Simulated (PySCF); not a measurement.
## Finite-field polarisability of Fe²⁺ (iron, charge +2)

[Ar] 3d6, high-spin 5D determinant. Calculation: PySCF 2.14, in dyall-av2z (16s12p7d2f, 101 functions); the non-relativistic Hamiltonian (point nucleus). Frozen: [Ar]. Energy changes in a uniform field (μhartree):

| axis | F (au) | HF | MP2 | CCSD | CCSD(T) |
| --- | --- | --- | --- | --- | --- |
| x | 0.0079 | -100.211 | -111.210 | -111.018 | -112.520 |
| x | 0.0158 | -400.981 | -445.036 | -444.267 | -450.287 |
| z | 0.0087 | -99.438 | -107.274 | -106.876 | -107.774 |
| z | 0.0174 | -397.916 | -429.313 | -427.726 | -431.328 |

By symmetry the remaining axis equals x.

Question: Derive α along x at CCSD(T) from the two fields.

Answer: With ΔE = −αF²/2 − γF⁴/24, α = −(16 ΔE(F) − ΔE(2F))/(6F²) = 3.605 bohr³.

Question: And the mean polarisability at each level?

Answer: The components xx, yy, zz at CCSD(T) are 3.605, 3.605, 2.847, the third axis being equal by symmetry to one of the two computed. Means: HF 3.016, MP2 3.320, CCSD 3.313, CCSD(T) 3.353 bohr³.

A double-zeta set is small for polarisabilities.
